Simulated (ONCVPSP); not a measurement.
**Pseudopotential generation for Cm (Z = 96): ONCV, PBEsol, fully relativistic.**

ONCVPSP 4.0.1 input, shortened (lines: element, Z, core and valence counts, functional; n l f; lmax; l rc ep ncon nbas qcut; lloc lpopt rc5 dvloc0; l nproj debl; icmod fcfact rcfact), PBEsol, fully relativistic:

```
  Cm 96.00   13    5  -116133      upf
    1    0    2.00
    2    0    2.00
    2    1    6.00
    3    0    2.00
    3    1    6.00
    3    2   10.00
    4    0    2.00
    4    1    6.00
    4    2   10.00
    4    3   14.00
    5    0    2.00
    5    1    6.00
    5    2   10.00
    5    3    7.00
    6    0    2.00
    6    1    6.00
    6    2    1.00
    7    0    2.00
    3
    0    2.50    0.00    4    8    4.30
    1    2.90    0.00    5   10    7.30
    2    3.40    0.00    5    9    3.70
    3    1.10    0.00    4    8    9.80
    4    5    0.80    1.00
    0    2    1.90
    1    1    2.90
    2    2    1.70
    3    2    0.60
    0    0.00    0.00
```

Open shells are filled in proportion to 2j + 1.

All-electron outer shells of the reference configuration (PBEsol, scalar-relativistic, ld1.x):

```csv
shell,level (eV),outermost node (bohr),outermost maximum (bohr)
5d,-120.98,0.40,0.73
6s,-56.11,0.72,1.23
6p,-25.98,0.82,1.49
5f,-6.81,0.40,0.91
7s,-4.56,1.60,3.23
6d,-2.03,0.98,2.25
```

(1) Estimate the cutoffs (Ha) at which the residual kinetic energy of the hardest occupied pseudo-wave falls to 1 and 0.1 mHa per electron.

(2) What does a ghost test show?

(3) Which valence shell sets the plane-wave cutoff?

Answers

(1) 195 Ha and 229 Ha.

(2) Ghosts flagged at negative energy: s at -564.1 eV, p3/2 at -458.8 eV, d5/2 at -95.6 eV, p1/2 at -361.6 eV, d3/2 at -33.2 eV; GHOST(+) flagged for s at 19.8 eV, f7/2 at 192.2 eV. A true bound ghost makes a file unfit for plane-wave use.

(3) 5f: 195 Ha for 1 mHa per electron, against 14 Ha for 6p.

Its largest configuration-test error is -4.3 meV (5f7 6s2 6p6 6d0 7s2). 1 of 4 tests not solved or not reliable.

Timing: the ONCVPSP run behind this took 9.7 s of wall time on one thread (processor not recorded).
